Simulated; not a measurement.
Br+, configuration [Ar] 3d10 4s2 4p4 (the NIST ground configuration).

All-electron calculation, scalar-relativistic Kohn-Sham, SCAN, spin-polarised, spherical densities, finite nucleus; open shells are filled with parallel spins first; meta-GGA in the generalised Kohn-Sham scheme; Fermi nuclear charge, rms radius 4.1629 fm. Program: a radial shooting solver on a logarithmic mesh with Libxc functionals.

Energy parts (hartree):
| part | energy |
|---|---|
| total | -2606.63230 |
| kinetic | 2663.12751 |
| electron-nucleus | -6271.71624 |
| Hartree | 1094.38327 |
| exchange-correlation | -92.42685 |

Orbitals (lengths in bohr, moments of r in powers of bohr):
| orbital | occ. | eigenvalue (hartree) | <r^2> | <1/r> |
|---|---|---|---|---|
| 1s up | 1 | -491.1243 | 0.002462 | 35.65 |
| 1s down | 1 | -491.1179 | 0.002462 | 35.65 |
| 2s up | 1 | -64.64993 | 0.04228 | 7.914 |
| 2s down | 1 | -64.64780 | 0.04228 | 7.914 |
| 2p up | 3 | -56.97850 | 0.03351 | 7.729 |
| 2p down | 3 | -56.97301 | 0.03351 | 7.729 |
| 3s up | 1 | -9.39643 | 0.3480 | 2.600 |
| 3s down | 1 | -9.39044 | 0.3479 | 2.598 |
| 3p up | 3 | -6.94328 | 0.3717 | 2.443 |
| 3p down | 3 | -6.93570 | 0.3712 | 2.443 |
| 3d up | 5 | -2.91144 | 0.4331 | 2.151 |
| 3d down | 5 | -2.90030 | 0.4289 | 2.155 |
| 4s up | 1 | -1.18622 | 3.065 | 0.8056 |
| 4s down | 1 | -1.09659 | 3.084 | 0.8071 |
| 4p up | 3 | -0.68934 | 4.325 | 0.6741 |
| 4p down | 1 | -0.60422 | 4.497 | 0.6668 |

The highest occupied level is 4p down at -16.442 eV. The electron density at the nucleus is 4.495e+04 e/bohr^3 (large components only).

The run behind this needed 0.24 s on one thread (processor not recorded).
